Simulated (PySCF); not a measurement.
Molecule: `[GeH3][c]1ccco1`, C$_{4}$H$_{6}$GeO.

Molfile (atoms numbered from 1):
```
C4H6GeO
     RDKit          3D

 12 12  0  0  0  0  0  0  0  0999 V2000
    2.1101    0.0671   -0.0844 Ge  0  0  0  0  0  4  0  0  0  0  0  0
    0.1876    0.0217    0.1063 C   0  0  0  0  0  0  0  0  0  0  0  0
   -0.6405    0.1331    1.1924 C   0  0  0  0  0  0  0  0  0  0  0  0
   -1.9771    0.0154    0.7029 C   0  0  0  0  0  0  0  0  0  0  0  0
   -1.8617   -0.1553   -0.6446 C   0  0  0  0  0  0  0  0  0  0  0  0
   -0.5677   -0.1536   -1.0115 O   0  0  0  0  0  0  0  0  0  0  0  0
    2.5314    1.2317   -0.9971 H   0  0  0  0  0  0  0  0  0  0  0  0
    2.6202   -1.2514   -0.6910 H   0  0  0  0  0  0  0  0  0  0  0  0
    2.6952    0.2622    1.3231 H   0  0  0  0  0  0  0  0  0  0  0  0
   -0.3269    0.2815    2.2240 H   0  0  0  0  0  0  0  0  0  0  0  0
   -2.9010    0.0533    1.2760 H   0  0  0  0  0  0  0  0  0  0  0  0
   -2.5879   -0.2866   -1.4431 H   0  0  0  0  0  0  0  0  0  0  0  0
  1  2  1  0
  2  3  2  0
  3  4  1  0
  4  5  2  0
  5  6  1  0
  6  2  1  0
  1  7  1  0
  1  8  1  0
  1  9  1  0
  3 10  1  0
  4 11  1  0
  5 12  1  0
M  END
```

Geometry PBE0-D3(BJ)/def2-SVP throughout; GIAO in PySCF 2.14, gas phase, one conformer, non-relativistic; equivalent atoms averaged; functional PBE0.

Problem. How do the shifts δ (against GeMe4, TMS, H2O at the same level) depend on the basis set? (a selection of nuclei; ppm; last column core-seconds on 1 thread of an Arm Neoverse V1, shared host)

Solution. 
```csv
basis set,functions,Ge1,C5,C2,C3,C4,O6,H10,H11,H7/H8/H9,core-s
STO-3G,49,-129.9,122.7,119.5,108.1,100.7,192.8,5.93,5.75,2.34,4.4
6-31G,84,-178.2,143.4,144.9,120.9,108.6,286.1,6.74,6.40,4.68,8.4
6-31G*,114,-182.7,139.2,138.8,118.6,105.3,276.7,6.48,6.15,4.64,12
cc-pVDZ,127,-222.5,144.2,145.8,122.5,110.0,303.8,6.75,6.36,4.45,14
def2-SVP,132,-245.4,142.9,144.6,121.3,108.8,302.4,6.68,6.30,4.45,12
pcSseg-1,156,-253.8,152.4,152.5,128.6,115.6,323.6,6.91,6.54,4.45,16
def2-TZVP,239,-240.3,151.4,153.6,127.9,114.7,318.7,6.93,6.61,4.62,32
```

Problem. Which nucleus among those listed moves most, in ppm?

Solution. O6 (aromatic ring oxygen): from 192.8 ppm with STO-3G to 323.6 ppm with pcSseg-1. The smallest spread is 0.86 ppm, at H11. Proton shifts span only some 12 ppm, so a few tenths of a ppm matter as much there as several ppm in carbon.

Problem. Taking the largest basis, def2-TZVP (239 functions), as the yardstick, rank the others by their worst heavy-atom deviation.

Solution. pcSseg-1 13.5 ppm (156 functions), def2-SVP 16.3 ppm (132 functions), cc-pVDZ 17.8 ppm (127 functions), 6-31G* 57.5 ppm (114 functions), 6-31G 62.1 ppm (84 functions), STO-3G 125.9 ppm (49 functions).

Relativistic effects, spin–orbit coupling among them, are left out; they matter for Ge and for the light atoms bonded to it.

A small basis that lands close on one nucleus may do so by chance; judge by the trend and by all nuclei.
